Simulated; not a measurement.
Ionisation ladder of astatine, from At to At3+. Each ion is in the ground configuration listed by NIST, and IE = E(next ion) - E(this ion). Method: scalar-relativistic Kohn-Sham, PBE, spin-unpolarised, spherical densities, point nucleus; computed with a radial shooting solver on a logarithmic mesh with Libxc functionals.

| species | configuration | E (hartree) | IE, Delta-SCF (eV) | -e(HOMO) (eV) | HOMO | <r> HOMO (bohr) | IE, NIST (eV) | kind | error (eV) |
|---|---|---|---|---|---|---|---|---|---|
| At | [Hg] 6p5 | -22867.9262 | 10.485 | 6.667 | 6p | 2.63 | 9.318 | exp. | +1.167 |
| At+ | [Hg] 6p4 | -22867.5409 | 18.703 | 14.468 | 6p | 2.48 | 17.88 | semi-emp. | +0.823 |
| At2+ | [Hg] 6p3 | -22866.8535 | 27.627 | 23.073 | 6p | 2.36 | 26.58 | semi-emp. | +1.047 |
| At3+ | [Hg] 6p2 | -22865.8383 | 37.116 | 32.303 | 6p | 2.26 | 39.650 | semi-emp. | -2.534 |

Reference values: NIST Atomic Spectra Database (exp. = measured, semi-emp. = semi-empirical, theory = theoretical value adopted there). The ionisation energy per charge of the ion left behind rises most, in proportion, at At3+ ([Hg] 6p2), from 9.209 to 9.279 eV. Against the entries that are not theoretical the mean signed error is +3.7 % and the largest +12.5 %. Spin polarisation and multiplet splitting are left out, so open shells lie too high by an amount that depends on their filling. Spin-orbit splitting is averaged out at the scalar-relativistic level.

Beside tabulated values, note that spin-unpolarised runs miss the spin-polarisation part of the exchange energy of open shells, and scalar-relativistic runs lack spin-orbit coupling.

Timing: 5 timed runs behind this took 0.21 to 4.8 s of wall time each (median 0.22 s), on one thread (processor not recorded).
